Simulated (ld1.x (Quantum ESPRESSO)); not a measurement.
# Building the ultrasoft potential for Te (Z = 52) (PBE, fully relativistic).

ld1.x (Quantum ESPRESSO) 7.5 was run on this input:

```
&input
   title='Te', zed=52., rel=2, dft='PBE', iswitch=3,
   config='[Kr] 4d10 5s2 5p3.5', rel_dist='average',
   nld=5, rlderiv=2.50, eminld=-5.0, emaxld=5.0, deld=0.02
 /
 &inputp
   pseudotype=3, tm=.true., lloc=-1, rcloc=1.80,
   nlcc=.false.,
   which_augfun='PSQ', rmatch_augfun=0.90,
   file_pseudopw='Te.UPF', file_wfcaegen='ae.wfc', file_wfcncgen='nc.wfc', file_beta='beta', file_chi='chi', file_wfcusgen='us.wfc'
 /
6
5S  1  0   2.00   0.00  1.85  2.15  0.0
5S  1  0   0.00  -0.75  1.85  2.15  0.0
5P  2  1   3.50   0.00  1.85  2.30  0.0
5P  2  1   0.00   0.85  1.85  2.30  0.0
4D  3  2  10.00   0.00  1.05  1.25  0.0
4D  3  2   0.00  -3.00  1.05  1.25  0.0
 &test
   configts(1)='4d10 5s2 5p3.5'
 /
```

Command:

```bash
ld1.x < Te.in > Te.out
```

Output (shortened: banner, matrices, multipoles, cross overlaps and the repeated all-electron block are left out):

```
[... start of the log left out ...]
      Generating local potential from pseudized AE potential:
      Matching radius rcloc =   1.8000

      Local pseudo, rcloc= 1.820 Estimated cut-off energy=     7.36 Ry

     Fully relativistic calculation: |psi|^2

     Wfc 5S LC norm =  0.99989750 SC norm =  0.00010008 missing  0.00000242

     Wfc 5P LC norm =  0.99993104 SC norm =  0.00006857 missing  0.00000039

     Wfc 5P LC norm =  0.99993686 SC norm =  0.00005777 missing  0.00000537

     Wfc 4D LC norm =  0.99959458 SC norm =  0.00040541 missing  0.00000002

     Wfc 4D LC norm =  0.99960318 SC norm =  0.00039672 missing  0.00000010
      Wfc-us  5S rcutus= 2.168  Estimated cut-off energy=    10.21 Ry
      Wfc-us  5S rcutus= 2.168  Estimated cut-off energy=    11.65 Ry
      Wfc-us  5P rcutus= 2.279  Estimated cut-off energy=    14.71 Ry
      Wfc-us  5P rcutus= 2.279  Estimated cut-off energy=    14.57 Ry
      Wfc-us  5P rcutus= 2.279  Estimated cut-off energy=    18.88 Ry
      Wfc-us  5P rcutus= 2.279  Estimated cut-off energy=    18.10 Ry
      Wfc-us  4D rcutus= 1.251  Estimated cut-off energy=    75.28 Ry
      Wfc-us  4D rcutus= 1.251  Estimated cut-off energy=    75.16 Ry
      Wfc-us  4D rcutus= 1.251  Estimated cut-off energy=    77.40 Ry
      Wfc-us  4D rcutus= 1.251  Estimated cut-off energy=    76.67 Ry

     Q pseudized with Bessel functions
     Expected ecutrho=     499.4679 due to l1=  2   l2=  2

 %%%%%%%%%%%%%%%%%%%%%%%%%%%%%%%%%%%%%%%%%%%%%%%%%%%%%%%%%%%%%%%%%%%%%%%%%%%%%%
     Error in routine chargeps (1):
     negative rho
 %%%%%%%%%%%%%%%%%%%%%%%%%%%%%%%%%%%%%%%%%%%%%%%%%%%%%%%%%%%%%%%%%%%%%%%%%%%%%%

     stopping ...
```

The run stopped because the spherical valence density built from the smooth waves and the augmentation charge turned negative at some radius.

The run took about 0.14 s on one core of a shared server CPU.
